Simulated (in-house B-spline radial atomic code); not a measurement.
# Pa VIII (Pa7+): [Xe] 4f14 5d10 6s2 6p4

Level of theory: Dirac-Kohn-Sham HSE06, spherical fractional occupations, Fermi nucleus of rms radius 5.69952 fm; calculated with an all-electron radial atomic-structure program (B-spline basis).

Effective charges: Z_r = [3n² - l(l+1)]/(2<r>) from the radius, Z_e = n√(-2ε) from the energy, and Slater's rules. Values are occupation-weighted means over j. An effective charge above Z reflects the relativistic contraction of the inner shells.

```
shell  electrons   ε (eV)  <r> (bohr)     Z_r    Z_e  Slater
   1s          2  -112910     0.01388  108.07  91.10   90.70
   2s          2   -21119      0.0575  104.35  78.80   86.85
   2p          6   -17950     0.05334   93.73  72.64   86.85
   3s          2  -5397.5      0.1496   90.25  59.75   79.75
   3p          6    -4496      0.1527   81.85  54.53   79.75
   3d         10  -3563.2      0.1403   74.85  48.55   69.85
   4s          2  -1441.6      0.3257   73.70  41.17   63.25
   4p          6    -1141      0.3481   66.08  36.63   63.25
   4d         10   -794.3      0.3639   57.70  30.56   51.85
   4f         14  -443.66      0.3623   49.69  22.84   40.45
   5s          2  -387.75      0.6824   54.95  26.69   33.35
   5p          6  -293.09       0.761   47.97  23.21   33.35
   5d         10  -180.86      0.8935   38.61  18.23   19.85
   6s          2  -125.17       1.425   37.90  18.20   13.95
   6p          4  -97.179       1.642   32.27  16.04   13.95
```

The least bound orbital is 6p3/2 at -93.49 eV, and it is also the most diffuse (<r> = 1.692 bohr).

Spin-orbit splittings of the orbital energies (j = l + 1/2 above j = l - 1/2 when positive): 2p 3626 eV, 3p 835.2 eV, 3d 170.1 eV, 4p 217.2 eV, 4d 40.17 eV, 4f 10.33 eV, 5p 50.88 eV, 5d 7.712 eV, 6p 11.07 eV.

For the 1s electron the small component carries 12.4 % of the norm, the zero-frequency Breit interaction raises the level by 492 eV, self-energy by 335.2 eV, and vacuum polarisation lowers it by 82.29 eV.

Caution: exact exchange at fractional occupations of open shells leaves self-interaction of up to several eV.

The calculation behind this took 5.6 s of wall time on one thread (processor not recorded).
